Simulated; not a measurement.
Program: an electronic-structure code. Geometries: PBE0-D4/def2-TZVP. ΔE: electronic, gas phase. CCSD(T)/CBS adds triple-zeta CCSD(T) − MP2 to the extrapolated MP2 energy (def2 sets, frozen cores). This one scheme is used for every species. DFT in def2-TZVPP. For Ga outer-core shells are correlated without core-valence functions, which leaves a few kJ/mol of doubt a bond. Scalar relativity is left out up to krypton.

Reaction (substitution at a C–Ga bond): `N#[C][Ga]([Cl])[Cl]` + `C=N` → `C=NC#N` + `[Cl][GaH][Cl]`

`N#[C][Ga]([Cl])[Cl]`:

```xyz
5

N    -2.185   -1.073    0.527
C    -1.174   -0.577    0.284
Ga    0.509    0.250   -0.123
Cl    0.633    1.651   -1.689
Cl    2.217   -0.251    1.001
```

`C=N`:

Cartesian coordinates in Å:
```
C 0.280 0.110 0.248
N -0.849 0.243 -0.295
H 0.994 -0.691 0.022
H 0.591 0.835 1.003
H -1.016 -0.497 -0.978
```

`C=NC#N`:

```xyz
6

C    -0.329    0.578   -0.676
N    -0.619   -0.332    0.160
C     0.328   -0.846    0.946
N     1.072   -1.354    1.671
H     0.677    0.984   -0.802
H    -1.129    0.970   -1.299
```

`[Cl][GaH][Cl]`:

Cartesian coordinates in Å:
```
Cl -1.942 -0.487 -0.362
Ga 0.123 -0.029 -0.134
Cl 0.665 0.788 1.755
H 1.155 -0.272 -1.258
```

Problem. Is it downhill or uphill in electronic energy at CCSD(T)/CBS, and by how much? (An estimate is asked.)

Solution. Computed: Uphill: ΔE = +71.7 kJ/mol.

Problem. What do these levels give: PBE0-D4, BHLYP, RPA@PBE/def2-TZVPP, HF/def2-TZVPP, CCSD(T)/def2-TZVPP, SCS-MP2/def2-QZVPP? (Best estimate.)

Solution. The program gave: PBE0-D4 47.9, BHLYP 57.2, RPA@PBE/def2-TZVPP 78.9, HF/def2-TZVPP 69.2, CCSD(T)/def2-TZVPP 75.5, SCS-MP2/def2-QZVPP 75.7 kJ/mol.

Largest T1 diagnostic among the species: 0.016.

From PBE to PBE0 (25 % exact exchange), in def2-TZVPP and without D4, ΔE moves by +8.2 kJ/mol. In def2-TZVPP, CCSD(T) changes the Hartree–Fock value by +6.3 kJ/mol (the triples alone add −1.9 kJ/mol) and MP2 changes it by +7.0 kJ/mol. At CCSD(T), def2-SVP lies −4.4 kJ/mol from the extrapolated value and def2-TZVPP +3.8 kJ/mol.

Wall-clock times of runs on species here (4 to 6 atoms): CCSD(T)/def2-SVP single point (4 runs), 0.6 to 5.5 s each; PBE0-D4/def2-TZVPP single point (4 runs), 0.8 to 3.7 s each; MP2/def2-QZVPP single point (3 runs), 9 to 26 s each; CCSD(T)/def2-TZVPP single point (4 runs), 2.5 to 69 s each; CCSD(T)/def2-QZVPP single point, 21 s; PBE0-D4/def2-TZVP vibrational analysis (4 runs), 11 s to 2.2 min each. They ran on 2 threads of Arm Neoverse V2 (where recorded). Some hosts were shared, and the program was a development build.
